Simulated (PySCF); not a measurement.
## Removing the step error of a finite difference

System: BeCl$_{2}$, singlet, at a GFN2-xTB geometry (such geometries of metal compounds can be far from the true shape). Level: PySCF with PBE/def2-SVP, polarisability. Sums are taken with unrounded values, so a last digit can differ.

Second differences of the energy in a field along z gave a polarisability along z of 46.513 bohr³ at step 0.005 and 46.564 bohr³ at step 0.02 (atomic units).

**Question.** Extrapolate to zero step.

**Answer.** The leading error of a symmetric difference goes as h², so A(h) = A0 + c h². Then c = (46.564 - (46.513))/(0.02² - 0.005²) = 136 (atomic units) and A0 = 46.513 - c × 0.005² = 46.509 bohr³. The analytic value from the same program and level is 46.509 bohr³: the smaller step missed it by 0.004, the extrapolation by 0.000.
